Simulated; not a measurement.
All-electron atom: Rg4+ in [Rn] 5f14 6d(3/2: 4, 5/2: 2) 7p(1/2: 1, 3/2: 0) (not the ground configuration). Method: Dirac Kohn-Sham, BLYP, spin-unpolarised, spherical densities, finite nucleus; Fermi nuclear charge, rms radius 6.05 fm (estimated from 0.836 A^(1/3) + 0.57 fm); computed with a radial shooting solver on a logarithmic mesh with Libxc functionals.

Normalised radial functions P(r) = r R(r) (large component), r in bohr:

| r | 6p1/2 |
|---|---|
| 0.002163 | 0.0763 |
| 0.002955 | 0.0972 |
| 0.004037 | 0.1239 |
| 0.005515 | 0.1569 |
| 0.007595 | 0.1960 |
| 0.01038 | 0.2338 |
| 0.01417 | 0.2584 |
| 0.01936 | 0.2468 |
| 0.02645 | 0.1683 |
| 0.03614 | 0.0037 |
| 0.04977 | -0.2178 |
| 0.06799 | -0.3507 |
| 0.09289 | -0.2175 |
| 0.1269 | 0.1902 |
| 0.1734 | 0.4809 |
| 0.2369 | 0.1627 |
| 0.3262 | -0.5356 |
| 0.4456 | -0.5591 |
| 0.6088 | 0.3442 |
| 0.8317 | 1.1363 |
| 1.136 | 1.0631 |
| 1.565 | 0.5112 |
| 2.138 | 0.1351 |
| 2.92 | 0.0174 |
| 3.99 | 0.0009 |
| 5.45 | 0.0000 |
| 7.446 | 0.0000 |

6p1/2: eigenvalue -138.16 eV, 4 radial nodes at r = 0.0363, 0.111, 0.255, 0.550 bohr, <r> = 1.02 bohr, 90 % of the charge inside 1.44 bohr.

Cost: the run behind this took 0.3 s (wall time) on one thread (processor not recorded).
